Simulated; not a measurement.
Computed with an electronic-structure code on PBE0-D4/def2-TZVP structures; ΔE is electronic, products minus reactants. CCSD(T)/CBS adds triple-zeta CCSD(T) − MP2 to the extrapolated MP2 energy (def2 sets, frozen cores). This one scheme is used for every species. Functionals use def2-TZVPP. For Mg outer-core shells are correlated without core-valence functions, which leaves a few kJ/mol of doubt a bond. Each species was taken in one conformer, which may not be the lowest.

Consider the ligand exchange at a Mg–N bond: `C[N](C)[Mg][NH2]` + `[SiH3]N[SiH3]` → `[NH2][Mg][N]([SiH3])[SiH3]` + dimethylamine.

```tsv
level	ΔE (kcal/mol)
PBE0	-12.6
MP2/def2-SVP	-11.6
```

**Question.** What does CCSD(T)/CBS give? (An estimate is asked.)

**Answer.** The calculation gave: -13.5 kcal/mol. The listed levels differ from it by 0.9, 1.9 kcal/mol.

Largest T1 diagnostic among the species: 0.010.

In def2-TZVPP, CCSD(T) changes the Hartree–Fock value by +0.8 kcal/mol (the triples alone add −0.0 kcal/mol) and MP2 changes it by +1.1 kcal/mol. Leaving LDA and LC-ωPBE aside and taking each functional with its dispersion term where it has one, the values, not all of them listed here, spread over 2.5 kcal/mol, from r2SCAN0-D4 to BLYP-D4.

CCSD(T)/CBS has its own doubt, a few kJ/mol and more with outer-core shells, so smaller differences from it don't rank the levels.

Wall times of runs on species here (10 to 13 atoms): BLYP-D4/def2-TZVPP single point (4 runs), 1.3 to 14 s each on 2 to 4 threads; PBE0-D4/def2-TZVP vibrational analysis (4 runs), 67 s to 4.4 min each on 2 to 4 threads, plus one NVIDIA H100 GPU for one of the runs. The processor was Intel Xeon 6975P-C (where recorded). Some hosts and some GPUs were shared with other jobs. The program was a development build.
